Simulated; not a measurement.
Program: an electronic-structure code. Geometries: PBE0-D4/def2-TZVP. ΔE: electronic, gas phase. CCSD(T)/CBS is the MP2 limit (def2-TZVPP, def2-QZVPP) plus CCSD(T) − MP2 in def2-TZVPP, frozen cores. Functionals use def2-TZVPP. Each species was taken in one conformer, which may not be the lowest.

Consider the redistribution: `OC1COB1F` + `BC[SiH](C)F` → `BB1OCC1O` + `C[SiH](F)CF`.

```csv
level,ΔE (kJ/mol)
PBE0-D4,300.2
SCS-MP2/def2-TZVPP,307.6
CCSD/def2-TZVPP,303.6
MP2/def2-QZVPP,319.7
```

Problem. What does CCSD(T)/CBS give? (An estimate is asked.)

Solution. The program gave: +304.0 kJ/mol. The listed levels differ from it by -3.8, 3.6, -0.4, 15.7 kJ/mol.

Largest T1 diagnostic among the species: 0.014.

In def2-TZVPP, CCSD(T) changes the Hartree–Fock value by +7.9 kJ/mol (the triples alone add +1.4 kJ/mol) and MP2 changes it by +23.0 kJ/mol. From PBE to PBE0 (25 % exact exchange), in def2-TZVPP and without D4, ΔE moves by +8.1 kJ/mol.

CCSD(T)/CBS has its own doubt, a few kJ/mol and more with outer-core shells, so smaller differences from it don't rank the levels.

Wall-clock times of runs on species here (10 to 13 atoms): PBE0-D4/def2-TZVPP single point (4 runs), 1.6 to 4.2 s each; CCSD(T)/def2-TZVPP single point (4 runs), 43 s to 4.1 min each. They ran on 4 threads of various Arm Neoverse and Intel Xeon processors. The hosts were shared with other jobs. The program was a development build.
